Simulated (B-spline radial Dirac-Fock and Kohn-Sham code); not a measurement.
## Th: photoemission with 200 eV photons

System: the free thorium atom, configuration [Rn] 6d2 7s2.

Input file task.json (cfg lists n, l and occupation; rrms is the nuclear radius in fm):

```json
{"items": [{
  "Z": 90,
  "q": 0,
  "cfg": [[1, 0, 2], [2, 0, 2], [2, 1, 6], [3, 0, 2], [3, 1, 6], [3, 2, 10], [4, 0, 2], [4, 1, 6], [4, 2, 10], [4, 3, 14], [5, 0, 2], [5, 1, 6], [5, 2, 10], [6, 0, 2], [6, 1, 6], [6, 2, 2], [7, 0, 2]],
  "A": 232,
  "rrms": 5.7848,
  "do": ["binding", "quiet", "photo", "scan"],
  "hv": [21.22, 40.81, 60, 80, 100, 150, 200, 300, 400, 600, 800, 1000, 1253.6, 1486.9, 2000, 2984.4, 4000, 5414.7, 6000, 8047.8, 9251.7, 12000, 15000, 17479.3, 22162.9, 30000, 40000, 59318.2, 80000, 100000, 150000, 200000]
}]}
```

Command: `python xray_run.py task.json out`

Calculated with a B-spline atomic structure program, using Dirac-Hartree-Slater photoionisation with all multipoles and Dirac-Fock thresholds. The asymmetry parameter β is from the dipole term alone. Kinetic energies are from the vacuum level. Open shells are spread statistically over j, without multiplet splitting.

```csv
subshell,electrons,binding (eV),kinetic (eV),σ (kb),β
5p3/2,4,198.1,1.92,337,-0.05
5d3/2,4,103.0,97.00,222,1.66
5d5/2,6,96.13,103.9,253,1.25
6s,2,53.65,146.4,33.8,0.92
6p1/2,2,33.56,166.4,34.9,0.29
6p3/2,4,25.46,174.5,78.9,-0.19
6d3/2,0.8,5.38,194.6,2.97,0.30
6d5/2,1.2,5.05,195.0,4.34,-0.15
7s,2,5.41,194.6,5.21,1.15
```

Branching ratios of the spin-orbit partners (statistical value in brackets): 5d 1.14 (1.50), 6p 2.26 (2.00), 6d 1.46 (1.50).
